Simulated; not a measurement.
Kinetic energies: the exact non-interacting value of the Kohn-Sham orbitals and orbital-free approximations, in hartree. Species: N [He] 2s2 2p3; Rh16+ [Ar] 3d10 4s1; Fr [Rn] 7s1. All-electron calculation, non-relativistic Kohn-Sham, exchange-only LDA, spin-polarised, spherical densities, point nucleus. Program: a radial shooting solver on a logarithmic mesh with Libxc functionals. Every spin shell is full or empty, so the densities are truly spherical. Functionals are evaluated on that one density, not self-consistently.

exact: N 53.7093; Rh16+ 4585.16; Fr 22461.2
Thomas-Fermi: N 48.764; Rh16+ 4332.7; Fr 21455
TF + vW: N 92.193; Rh16+ 6356.2; Fr 29180
TF + vW/9: N 53.589; Rh16+ 4557.5; Fr 22314
TF + vW/5: N 57.450; Rh16+ 4737.4; Fr 23000
APBEK: N 53.791; Rh16+ 4594.1; Fr 22474
revAPBEK: N 54.133; Rh16+ 4603.3; Fr 22504
Thakkar: N 53.794; Rh16+ 4564.6; Fr 22284
LKT: N 77.757; Rh16+ 5537.1; Fr 25923
PG1: N 74.032; Rh16+ 5338.5; Fr 25158

Time and hardware: 3 timed runs behind this took 0.08 to 0.29 s of wall time each, on one thread (processor not recorded).
